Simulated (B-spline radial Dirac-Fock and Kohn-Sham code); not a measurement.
**Lv: non-radiative channels of the N3 vacancy**

System: the Lv atom in the configuration [Rn] 5f14 6d10 7s2 7p4 (predicted ground configuration).

Input file task.json (cfg lists n, l and occupation; rrms is the nuclear radius in fm):

```json
{"items": [{
  "Z": 116,
  "q": 0,
  "cfg": [[1, 0, 2], [2, 0, 2], [2, 1, 6], [3, 0, 2], [3, 1, 6], [3, 2, 10], [4, 0, 2], [4, 1, 6], [4, 2, 10], [4, 3, 14], [5, 0, 2], [5, 1, 6], [5, 2, 10], [5, 3, 14], [6, 0, 2], [6, 1, 6], [6, 2, 10], [7, 0, 2], [7, 1, 4]],
  "A": 293,
  "rrms": 6.1226,
  "do": ["binding", "quiet", "decay"],
  "holes": ["K", "L1", "L2", "L3", "M1", "M2", "M3", "M4", "M5", "N1", "N2", "N3", "N4", "N5", "N6", "N7"]
}]}
```

Run with: `python xray_run.py task.json out`

These are calculated numbers from a B-spline atomic structure program; the model is one-electron (LDA, Dirac) transition rates at Dirac-Fock energies. Kinetic energies are configuration averages from the vacuum level; the two-hole energies are estimated from single-hole states.

```
transition  kinetic energy (eV)  width (meV)  share (%)
   N3-N4O5                27.41          369        3.2
   N3-N6O1                94.10          339        2.9
   N3-N5O4                133.2         1450       12.4
   N3-N7O1                136.3          650        5.6
   N3-N5O5                172.9         1630       14.1
   N3-N7O2                259.6          277        2.4
   N3-N5P1                333.1          375        3.2
   N3-N5P2                382.2          396        3.4
   N3-N5O6                395.2          359        3.1
   N3-N5O7                404.2          420        3.6
   N3-N5P3                    –          280        2.4
   N3-N6O3                493.5          605        5.2
   N3-N5P4                510.9          187        1.6
   N3-N5P5                517.1          217        1.9
   N3-N7O3                535.7          726        6.2
   N3-N7O7                989.0          195        1.7
```

A dash stands for an energy that rests on an unreliable hole state.

Coster-Kronig rates are the weakest part of this model and often come out 1.5 to 2.5 times too large. The listed channels hold 73 % of the non-radiative rate. Summed by principal shells, of 11.6 eV in all: NNO 68.1 %, NNP 18.3 %, NOO 9.5 %, NOP 2.2 %, NNQ 1.5 %.
